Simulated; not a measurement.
`C[CH2][AlH][AlH][SiH3]` + HI → `C[CH2][AlH][I]` + `[AlH2][SiH3]`  (cleavage of the Al–Al bond)

Calculated with an electronic-structure code (gas phase, PBE0-D4/def2-TZVP geometries, no zero-point term in ΔE). CCSD(T)/CBS is the MP2 limit (def2-TZVPP, def2-QZVPP) plus CCSD(T) − MP2 in def2-TZVPP, frozen cores. This one scheme is used for every species. Elements past krypton have def2 core potentials. For I outer-core shells are correlated without core-valence functions, which leaves a few kJ/mol of doubt a bond. One conformer a species, not always the lowest.

`C[CH2][AlH][AlH][SiH3]`:

Z-matrix (Å, degrees):
```
C
C 1 1.527
H 1 1.094 2 111.6
H 1 1.094 2 111.6 3 -119.5
H 1 1.094 2 112.5 3 120.2
Al 2 1.968 1 116.5 3 59.8
H 2 1.099 1 110.5 3 -62.8
H 2 1.099 1 110.5 3 -177.7
Al 6 2.594 2 121.0 1 -0.0
H 6 1.600 2 117.5 1 178.2
Si 9 2.467 6 122.5 2 82.8
H 9 1.599 6 122.7 2 -94.5
H 11 1.492 9 113.7 6 141.2
H 11 1.495 9 109.1 6 -99.6
H 11 1.492 9 113.1 6 18.6
```

HI:

Z-matrix (Å, degrees):
```
I
H 1 1.610
```

`C[CH2][AlH][I]`:

Cartesian coordinates in Å:
```
C 1.119 -0.309 -0.641
C -0.138 -0.706 0.127
Al -1.320 0.724 0.726
I -0.703 3.084 0.258
H 1.760 0.351 -0.052
H 1.715 -1.182 -0.922
H 0.876 0.231 -1.559
H -0.757 -1.392 -0.469
H 0.123 -1.285 1.024
H -2.674 0.486 1.509
```

`[AlH2][SiH3]`:

Z-matrix (Å, degrees):
```
Si
Al 1 2.457
H 1 1.490 2 113.4
H 1 1.492 2 110.7 3 -121.0
H 1 1.492 2 110.6 3 120.9
H 2 1.589 1 121.5 3 0.3
H 2 1.589 1 119.5 3 -179.7
```

```json
{"species": "`C[CH2][AlH][AlH][SiH3]`", "CCSD(T)/CBS(def2) energy (Eh)": "-855.19676"}
{"species": "HI", "CCSD(T)/CBS(def2) energy (Eh)": "-298.03592"}
{"species": "`C[CH2][AlH][I]`", "CCSD(T)/CBS(def2) energy (Eh)": "-619.23113"}
{"species": "`[AlH2][SiH3]`", "CCSD(T)/CBS(def2) energy (Eh)": "-534.06280"}
```

Task: Work out ΔE.

Result: ΔE = (-619.23113) + (-534.06280) − (-855.19676) − (-298.03592) = -0.06125 Eh = -38.4 kcal/mol.

Largest T1 diagnostic among the species: 0.012.

From PBE to PBE0 (25 % exact exchange), in def2-TZVPP and without D4, ΔE moves by −2.0 kcal/mol.

Wall times of runs on species here (2 to 15 atoms): PBE0-D4/def2-TZVPP single point (4 runs), 0.35 to 3.2 s each on 2 to 4 threads; PBE0-D4/def2-TZVP relaxation (4 runs), 2 to 41 s each on 2 to 4 threads; MP2/def2-QZVPP single point (2 runs), 23 s each on 4 threads; CCSD(T)/def2-TZVPP single point (4 runs), 0.8 s to 3.5 min each on 2 to 4 threads. They ran on Arm Neoverse V1 or Intel Xeon 6975P-C (where recorded). Some hosts were shared, and the program was a development build.
